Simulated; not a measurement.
Sg VIII, 99 electrons, occupied as [Hg] 5f13.5 6p5.5 (fractional occupations, a model configuration). Calculated with a radial shooting solver on a logarithmic mesh with Libxc functionals: scalar-relativistic Kohn-Sham, SOGGA, spin-polarised, spherical densities, point nucleus; open shells are filled with parallel spins first (spin-orbit coupling, left out, can overturn this in heavy ions).

Normalised radial functions P(r) = r R(r), r in bohr:

r	6s up	5f up	5f down
0.001549	0.1463	0.0000	0.0000
0.002404	0.1679	0.0000	0.0000
0.003763	0.1750	0.0000	0.0000
0.005844	0.1491	0.0001	0.0001
0.009146	0.0670	0.0003	0.0003
0.0142	-0.0745	0.0013	0.0013
0.02205	-0.2217	0.0060	0.0060
0.03451	-0.2184	0.0251	0.0252
0.05359	0.0688	0.0894	0.0895
0.08388	0.3512	0.2609	0.2612
0.1302	-0.0212	0.5389	0.5394
0.2038	-0.4760	0.6478	0.6484
0.3165	0.3029	0.0981	0.0980
0.4914	0.5061	-0.8691	-0.8701
0.7692	-0.8737	-1.1841	-1.1845
1.194	-1.0474	-0.7054	-0.7043
1.869	-0.2863	-0.1985	-0.1982
2.903	-0.0177	-0.0207	-0.0208
4.543	-0.0001	-0.0004	-0.0004

6s up: eigenvalue -179.48 eV, 5 radial nodes at r = 0.0115, 0.0495, 0.128, 0.279, 0.587 bohr, <r> = 1.06 bohr, 90 % of the charge inside 1.49 bohr. 5f up: eigenvalue -119.14 eV, 1 radial node at r = 0.332 bohr, <r> = 0.837 bohr, 90 % of the charge inside 1.28 bohr. 5f down: eigenvalue -118.58 eV, 1 radial node at r = 0.331 bohr, <r> = 0.837 bohr, 90 % of the charge inside 1.28 bohr.

Cost: the calculation behind this needed 0.38 s (wall time) on one thread (processor not recorded).
